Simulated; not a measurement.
Values are calculated unless marked as measured or tabulated.
Minus the highest occupied eigenvalue as an estimate of the ionisation energy, Cf20+ to Cf39+. The LB94 potential has the -1/r tail that LDA and GGA lack but no energy functional. Level of theory: non-relativistic Kohn-Sham, LB94 model potential, spin-polarised, spherical densities, point nucleus; open shells are filled with parallel spins first (spin-orbit coupling, left out, can overturn this in heavy ions); relativity is left out, which matters for an element this heavy (a radial shooting solver on a logarithmic mesh with Libxc functionals).

species           configuration     HOMO  -e(HOMO) (eV)  <r> (bohr)  IE, NIST (eV)    kind
Cf20+            [Xe] 4f14 5d10       5d         545.37       0.721            536  theory
Cf21+             [Xe] 4f14 5d9  5d down         576.40       0.715            566  theory
Cf22+             [Xe] 4f14 5d8  5d down         607.86       0.708            597  theory
Cf23+             [Xe] 4f14 5d7  5d down         639.77       0.701            630  theory
Cf24+             [Xe] 4f14 5d6  5d down         672.13       0.695            662  theory
Cf25+             [Xe] 4f14 5d5    5d up         708.05       0.691            695  theory
Cf26+             [Xe] 4f14 5d4    5d up         741.16       0.685            744  theory
Cf27+             [Xe] 4f14 5d3    5d up         774.67       0.679            778  theory
Cf28+             [Xe] 4f14 5d2    5d up         808.61       0.673            814  theory
Cf29+             [Xe] 4f14 5d1    5d up         842.98       0.667            847  theory
Cf30+                 [Xe] 4f14       5p         991.82       0.639           1010  theory
Cf31+    [Kr] 4d10 4f14 5s2 5p5  5p down         1028.1       0.634           1050  theory
Cf32+    [Kr] 4d10 4f14 5s2 5p4  5p down         1064.9       0.629           1090  theory
Cf33+    [Kr] 4d10 4f14 5s2 5p3    5p up         1103.8       0.627           1120  theory
Cf34+    [Kr] 4d10 4f14 5s2 5p2    5p up         1141.0       0.623           1250  theory
Cf35+    [Kr] 4d10 4f14 5s2 5p1    5p up         1178.7       0.618           1300  theory
Cf36+        [Kr] 4d10 4f14 5s2       5s         1281.9       0.605           1420  theory
Cf37+        [Kr] 4d10 4f14 5s1    5s up         1321.3       0.602           1470  theory
Cf38+            [Kr] 4d10 4f14       4f         1769.1       0.299           1620  theory
Cf39+            [Kr] 4d10 4f13  4f down         1840.9       0.297           1700  theory

Reference values: NIST Atomic Spectra Database (exp. = measured, semi-emp. = semi-empirical, theory = theoretical value adopted there). Relativity is left out here, which matters for elements this heavy. Open shells are spherical and high-spin; term and fine-structure splittings are not resolved. For the highly charged ions the gap to NIST does not measure LB94 alone. Relativity, which these runs lack, binds the s electron of Cf37+ more strongly by about 31 eV (Dirac minus Schroedinger energy of a one-electron ion with the same level; inner penetration adds to it), while NIST minus -e(HOMO) is 148.74 eV. Steps in the NIST column where removal passes from j = l + 1/2 to j = l - 1/2 have no counterpart in these runs.

Cost: 20 timed runs behind this took 0.21 to 0.3 s of wall time each (median 0.28 s), on one thread (processor not recorded).
